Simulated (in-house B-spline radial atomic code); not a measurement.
# Removing one electron from the dubnium ion Db⁶⁹⁺

Closed shell [Ar] 3d10 4s2 4p6. Computed with a B-spline radial code for spherical atoms: Koopmans values of Dirac-Hartree-Fock plus a diagonal self-energy, in second order or with its direct term screened (direct RPA, with the hole-particle interaction, or full time-dependent Hartree-Fock), linearised in energy; no-pair Dirac-Coulomb Hamiltonian, finite nucleus. Shifts add to the Koopmans value (the ΔSCF shift is orbital relaxation alone); the final value takes TDHF screening with Breit and QED.

Command:
```bash
python run_mb.py task.json out
```
Settings (nuclear radius in fm, box in bohr, cutoff in hartree):
```
basis_form          2
Z                   105
core_configuration  [Ar] 3d10 4s2 4p6
rms_radius          5.95995
mass_number         268
speed_of_light      137.036
box_radius          2.034
lmax                7
intervals           55
virtual_cutoff      44100.0
```

Run time, properties included: 25 s on 1 thread of Intel(R) Xeon(R) Platinum 8488C (shared host).

Energies in eV:

| subshell | Koopmans | ΔSCF shift | second order | direct RPA | hole-particle | TDHF | Breit + QED | final |
| --- | --- | --- | --- | --- | --- | --- | --- | --- |
| 4p3/2 | 5272.20 | -0.707 | ? | ? | ? | ? | ? | ? |

What does the self-energy do to 4p3/2?

It shifts the removal energy by 2.043 eV in second order, 1.665 with direct RPA, 1.800 with the hole-particle term and 1.864 with TDHF screening (quasi-particle weight 0.997); Breit and QED add -7.095 eV. The final value is 5266.97 eV, against 5260 ± 50 eV (NIST, tabulated theory).
